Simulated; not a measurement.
`O=CB(O)O`, 8 atoms. Total charge 0; spin multiplicity 1. All runs use 2 threads of an Intel Xeon 6975P-C on a shared host. Correlated methods freeze the cores.

(1) Give the basis size and wall time and peak host memory of each of these runs. RKS SPW92 (LDA)/def2-TZVPP energy; RKS ωB97M-V/def2-QZVPP energy; RHF-MP2/def2-QZVPP energy; RKS r2SCAN-D4/def2-TZVPP energy and forces; RKS PBE0-D4/def2-QZVPP energy; RKS PBE0-D4/def2-SVP energy; RKS HSE06 (plane-wave form)-D4/def2-TZVPP energy; RKS PBE0-D4/def2-TZVP relaxation (7 steps); RHF-CCSD(T)/def2-TZVPP energy; RKS r2SCANh-D4/def2-TZVPP energy; RKS ωB97M-V/def2-SVP energy; RHF-CCSD(T)/def2-SVP energy. (Best estimate.)

Answers

(1) The program gave: Other jobs shared the machine, so times are rough.

| level | job | functions | wall time | peak host memory (GiB) |
| --- | --- | --- | --- | --- |
| RKS PBE0-D4/def2-SVP | energy | 85 | 0.55 s | 0.37 |
| RKS SPW92 (LDA)/def2-TZVPP | energy | 197 | 0.75 s | 0.22 |
| RKS HSE06 (plane-wave form)-D4/def2-TZVPP | energy | 197 | 1.8 s | 0.42 |
| RKS ωB97M-V/def2-SVP | energy | 85 | 1.9 s | 0.37 |
| RKS r2SCAN-D4/def2-TZVPP | energy and forces | 197 | 2.4 s | 0.24 |
| RHF-CCSD(T)/def2-SVP | energy | 85 | 2.4 s | 0.37 |
| RKS r2SCANh-D4/def2-TZVPP | energy | 197 | 3.1 s | 0.42 |
| RKS PBE0-D4/def2-QZVPP | energy | 375 | 3.9 s | 0.9 |
| RKS ωB97M-V/def2-QZVPP | energy | 375 | 9 s | 1.1 |
| RHF-MP2/def2-QZVPP | energy | 375 | 13 s | 1.7 |
| RKS PBE0-D4/def2-TZVP | relaxation (7 steps) | 173 | 15 s | 0.36 |
| RHF-CCSD(T)/def2-TZVPP | energy | 197 | 31 s | 2.8 |
